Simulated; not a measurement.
Consider the ligand exchange at the Si–N bond: `[SiH3]N[SiH](Cl)Cl` + CH₃OH → `CO[SiH](Cl)Cl` + `N[SiH3]`.

Program: an electronic-structure code. Geometries: PBE0-D4/def2-TZVP. ΔE: electronic, gas phase. CCSD(T)/CBS is the MP2 limit (def2-TZVPP, def2-QZVPP) plus CCSD(T) − MP2 in def2-TZVPP, frozen cores. This one scheme is used for every species. Functionals use def2-TZVPP. One conformer a species, not always the lowest.

```tsv
level	ΔE (eV)
PBE0-D4	-0.36
r2SCAN	-0.43
r2SCANh	-0.42
CCSD(T)/def2-SVP	-0.35
```

(1) What does CCSD(T)/CBS give? (An estimate is asked.)

Largest T1 diagnostic among the species: 0.010.

## Answers

(1) Computed: -0.38 eV. The listed levels differ from it by 0.02, -0.05, -0.04, 0.03 eV.

Leaving LDA and LC-ωPBE aside and taking each functional with its dispersion term where it has one, the values, not all of them listed here, spread over 0.09 eV, from B97M-V to revPBE-D4. At CCSD(T), def2-SVP lies +0.04 eV from the extrapolated value and def2-TZVPP −0.00 eV.

CCSD(T)/CBS has its own doubt, a few kJ/mol and more with outer-core shells, so smaller differences from it don't rank the levels.

Wall-clock times of runs on species here (6 to 10 atoms): LC-wPBE/def2-TZVPP single point, 0.7 s on 4 threads; PBE0-D4/def2-TZVP vibrational analysis (4 runs), 15 s to 2.9 min each on 2 to 4 threads. They ran on Arm Neoverse V1 or Arm Neoverse V2 (where recorded). Some hosts were shared, and the program was a development build.
